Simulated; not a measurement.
```yaml
crystal:
  periodic: [false, false, false]
  atoms:
    - {symbol: In, position_ang: [1.539381, -2.028563, 0.942690]}
    - {symbol: In, position_ang: [2.063204, 1.176866, 1.028287]}
    - {symbol: In, position_ang: [-2.286072, 1.638133, -1.312852]}
    - {symbol: As, position_ang: [0.405643, 0.303476, -1.281485]}
    - {symbol: As, position_ang: [-0.818523, 0.437773, 1.016675]}
    - {symbol: As, position_ang: [-0.903632, -1.527685, -0.393325]}
basis:
  gaussian: {orbitals: def2-TZVP, initial_orbitals: start.molden}
total_charge: 1
magnetization: {spin_polarized: true, initial_magnetization: 1}
hamiltonian: {xc: {name: wB97M-V}}
scf: {omitted_lower_state_checks: [starts]}
output: {orbitals: {seedname: orbitals}}
```

The file start.molden holds the orbitals of an earlier run on this structure, at another level or in another basis.

```sh
$ dft run in.yaml --threads 4 --pin off --events-out ev --progress --plain --max-ram 6963MiB
```

Question: Does this run fit into the memory that it is given?

Answer: No. It has 294 basis functions, and the program plans for 8 GiB where 7 GiB are given.

Time and hardware: the wB97M-V/def2-TZVP single point behind this (6 atoms in its input) lasted 3.4 s of wall time on 4 threads of Intel Xeon Platinum 8488C. The host was shared with other jobs. The program was a development build.
